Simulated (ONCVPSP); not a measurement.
**Building the ONCV potential for Xe (Z = 54) (PBE, scalar-relativistic).**

ONCVPSP 4.0.1 input, shortened (lines: element, Z, core and valence counts, functional; n l f; lmax; l rc ep ncon nbas qcut; lloc lpopt rc5 dvloc0; l nproj debl; icmod fcfact rcfact), PBE, scalar-relativistic:

```
  Xe 54.00    9    2        4      upf
    1    0    2.00
    2    0    2.00
    2    1    6.00
    3    0    2.00
    3    1    6.00
    3    2   10.00
    4    0    2.00
    4    1    6.00
    4    2   10.00
    5    0    2.00
    5    1    4.00
    2
    0    1.45    0.00    4    7    5.20
    1    1.95    0.00    5    8    4.60
    2    1.75    0.15    3    7    5.50
    4    5    1.05   -1.00
    0    2    2.70
    1    2    0.80
    2    3    3.90
    0    0.00    0.00
```

All-electron outer shells of the reference configuration (PBE, scalar-relativistic, ld1.x):

| shell | level (eV) | outermost node (bohr) | outermost maximum (bohr) |
| --- | --- | --- | --- |
| 4p | -162.61 | 0.36 | 0.69 |
| 4d | -80.65 | 0.34 | 0.75 |
| 5s | -39.30 | 0.85 | 1.61 |
| 5p | -26.63 | 0.92 | 1.84 |

Question: Does the generator finish with these settings?

Answer: No. ONCVPSP 4.0.1 stopped with "ERROR pspot: first pseudo wave function has node, program will stop": the optimised pseudo-wave of the first projector has a node, so the radial equation cannot be inverted for a potential. It happened in the s channel.

Time and hardware: the ONCVPSP run behind this lasted 0.2 s of wall time on one thread (processor not recorded).
